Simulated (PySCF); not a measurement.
A PySCF script (with the pyscf-properties extension) for the NMR shieldings of SMILES C(C)(C)[C@@H]1COB(O)S1, C5H11BO2S, on a GFN2-xTB geometry:

```python
import basis_set_exchange as bse
import numpy as np
from pyscf import gto, dft
from pyscf.prop import nmr

atoms = """
C    -1.851993    1.210256    0.569770
C    -1.073230   -0.082612    0.341598
C    -1.911811   -1.055052   -0.488512
C     0.255264    0.205668   -0.357606
C     1.106631   -1.050996   -0.597809
O     2.482551   -0.755151   -0.534663
B     2.809631    0.371963    0.129668
O     4.087625    0.694103    0.353191
S     1.328681    1.333882    0.626934
H    -2.109727    1.668623   -0.382518
H    -2.769967    1.004677    1.114660
H    -1.254911    1.914881    1.142340
H    -0.853312   -0.535845    1.314664
H    -1.413929   -2.013673   -0.606493
H    -2.867826   -1.224993    0.000669
H    -2.101726   -0.640141   -1.476124
H     0.069530    0.728428   -1.301221
H     0.905816   -1.483116   -1.581756
H     0.889561   -1.801534    0.174313
H     4.267993    1.521309    0.796468
"""
names = dict.fromkeys(["C", "O", "B", "S", "H"], "pcSseg-1")
basis = {el: gto.basis.parse(bse.get_basis(n, elements=[el], fmt="nwchem")) for el, n in names.items()}
mol = gto.M(atom=atoms, basis=basis, charge=0, verbose=0)
mf = dft.RKS(mol, xc="PBE0")
mf.grids.level = 2
mf.grids.alignment = dft.numint.BLKSIZE   # the property module wants whole blocks of grid points
mf.conv_tol = 1e-9
mf.kernel()

calc = nmr.RKS(mf)   # GIAO
C = mf.mo_coeff
Co = C[:, mf.mo_occ > 0]
resp = mf.gen_response(singlet=True, hermi=2)
def vind(x):   # induced exchange potential for any number of trial vectors
    d = np.einsum("pi,xij,qj->xpq", C, 2 * x.reshape(-1, C.shape[1], Co.shape[1]), Co, optimize=True)
    return np.einsum("xpq,pi,qj->xij", resp(d - d.transpose(0, 2, 1)), C, Co, optimize=True).ravel()
mo1, _ = nmr.rhf.solve_mo1(calc, with_cphf=vind)
sigma = calc.kernel(mo1)
for i, s in enumerate(sigma):   # ppm
    print("%2d %-2s %9.2f" % (i, mol.atom_pure_symbol(i), np.trace(s) / 3))
```

Task: Give the expected output.

Result: 
```
 0 C     160.48
 1 C     146.94
 2 C     165.33
 3 C     123.10
 4 C     109.74
 5 O     187.13
 6 B      69.52
 7 O     223.11
 8 S     572.68
 9 H      31.06
10 H      30.64
11 H      30.10
12 H      30.26
13 H      30.80
14 H      30.68
15 H      31.24
16 H      28.19
17 H      27.22
18 H      27.74
19 H      27.52
```

These numbers come from an equivalent density-fitted implementation of the same equations, which agrees with the script to about 0.01 ppm for H and up to a few tenths of a ppm for heavy atoms, so last digits may differ.

Size and cost of the density-fitted run: 215 basis functions, 47 s wall time on 1 thread of an Arm Neoverse V1, shared host; peak memory 1 GiB.
